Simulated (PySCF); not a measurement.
Al(H)2(OH)(MeCN) (C2H6AlNO), SMILES CC#N.[OH][AlH2] (of its parts, which are bonded in the computed structure), neutral, multiplicity 1.

The structure is a stationary point at PBE-D3(BJ)/def2-SVP. The structure was generated by enumeration; whether it is a known compound was not checked.

Computed with TDA-CAM-B3LYP/def2-SVPD run with PySCF.

Vertical excitations. 

Computed excitation energies, oscillator strengths and character:
```csv
state,energy (eV),λ (nm),f,main pairs
S1,5.69,218,0.004,HOMO→LUMO 95 %
S2,6.02,206,0.103,HOMO→LUMO+1 96 %
S3,6.55,189,0.010,HOMO−1→LUMO 90 %
S4,6.64,187,0.020,HOMO→LUMO+2 81 %
S5,6.79,183,0.002,HOMO−1→LUMO+1 94 %
S6,7.05,176,0.060,"HOMO−2→LUMO 39 %, HOMO−2→LUMO+1 17 %, HOMO→LUMO+3 14 %, HOMO→LUMO+4 8 %"
S7,7.17,173,0.037,"HOMO−2→LUMO+1 60 %, HOMO−2→LUMO 11 %"
S8,7.23,171,0.048,"HOMO→LUMO+3 33 %, HOMO−2→LUMO 31 %, HOMO→LUMO+4 20 %"
S9,7.41,167,0.028,"HOMO−1→LUMO+2 39 %, HOMO−1→LUMO+3 37 %, HOMO−1→LUMO+5 6 %"
S10,7.63,163,0.044,"HOMO→LUMO+5 43 %, HOMO→LUMO+4 20 %, HOMO→LUMO+6 10 %, HOMO→LUMO+2 8 %"
T1,5.52,225,0,"HOMO→LUMO+1 60 %, HOMO→LUMO 22 %"
T2,5.54,224,0,"HOMO→LUMO 67 %, HOMO→LUMO+1 20 %"
T3,6.22,199,0,"HOMO−4→LUMO 31 %, HOMO−2→LUMO 17 %, HOMO−5→LUMO 14 %, HOMO−1→LUMO 9 %"
T4,6.33,196,0,HOMO−1→LUMO 72 %
```
Triplets are in the Tamm–Dancoff approximation.
